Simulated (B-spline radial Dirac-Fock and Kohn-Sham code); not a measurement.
## Magnetic form factor of the 6d shell of Es

System: neutral einsteinium, [Rn] 5f11 6d1 7s1 (an excited configuration).

Model: relativistic Hartree-Fock (Dirac-Fock) wave functions, averaged over the configuration. Program: a radial B-spline solver. ⟨j_K⟩ is the integral of the 6d radial density with the spherical Bessel function j_K(4πsr), s = sin θ/λ.

```csv
s (Å⁻¹),⟨j0⟩,⟨j2⟩,⟨j4⟩
0,1.0000,0.0000,0.0000
0.05,0.6408,0.1251,0.0124
0.1,0.2287,0.1891,0.0625
0.15,0.0582,0.1486,0.0872
0.2,0.0011,0.0986,0.0836
0.25,-0.0140,0.0606,0.0704
0.3,-0.0136,0.0345,0.0559
0.35,-0.0085,0.0175,0.0428
0.4,-0.0029,0.0071,0.0316
0.45,0.0015,0.0014,0.0224
0.5,0.0042,-0.0013,0.0152
0.6,0.0057,-0.0018,0.0057
0.7,0.0043,0.0001,0.0011
0.8,0.0022,0.0018,-0.0005
0.9,0.0005,0.0027,-0.0004
1,-0.0004,0.0027,0.0002
1.1,-0.0007,0.0022,0.0009
1.2,-0.0005,0.0016,0.0014
1.4,0.0003,0.0004,0.0016
1.6,0.0008,-0.0002,0.0012
```

Radial moments of the shell: ⟨r²⟩ = 26.31, ⟨r⁴⟩ = 1595, ⟨r⁶⟩ = 173400 in powers of bohr.

Values without a named source are computed, but for edge energies of neutral atoms, which are taken from tables.
